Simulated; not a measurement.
HCl₄Si₂, charge +1, singlet, geometry from GFN2-xTB (a state made from the parent by changing its charge); the program with MP2/STO-3G.

The input:
Input:
```yaml
crystal:
  periodic: [false, false, false]
  atoms:
    - {symbol: Cl, position_ang: [1.90058336, -1.96485343, -0.55721333]}
    - {symbol: Si, position_ang: [1.06146558, -0.22732936, -0.20031805]}
    - {symbol: Cl, position_ang: [2.28984178, 1.20640852, 0.33048083]}
    - {symbol: Si, position_ang: [-1.33409004, 0.01849011, -0.38242684]}
    - {symbol: Cl, position_ang: [-2.13906946, -1.00200039, 1.12123920]}
    - {symbol: Cl, position_ang: [-1.73071141, 1.96538221, -0.31527312]}
    - {symbol: H, position_ang: [-1.63421017, -0.56017836, -1.68854230]}
basis:
  gaussian:
    orbitals: STO-3G
total_charge: 1
magnetization: {spin_polarized: false}
correlation: {method: mp2, electrons: outside_noble_gas}
accuracy: high
```

Question: Write the output that the program gives for this input, abridged.

Answer: 
```
Functional definition: HF
1104 factors; integrals over basis functions are off by at most 8.9e-9 eV
mean field evaluation 1: about -65030.7456 eV, gradient 3.4e1 eV
mean field evaluation 2: about -65030.8135 eV, gradient 3.4e1 eV
mean field evaluation 4: about -65036.8484 eV, gradient 1.5e0 eV
mean field evaluation 8: about -65036.8663 eV, gradient 3.1e-2 eV
mean field -65036.86631569 eV, -2390.0607535303 hartree, gradient 8.8e-8 eV, S^2 0.000000; 0 other end points of the search recorded, 0 dependent functions left out
30 core orbitals not correlated
reference -65036.86631569 eV, -2390.0607535303 hartree; 18, 18 occupied and 7, 7 virtual orbitals, 1104 factors
second order -2.57927829 eV of doubles, -0.00000000 eV of singles
Total energy: -65039.44559398 eV, -2390.1555402593 hartree
```
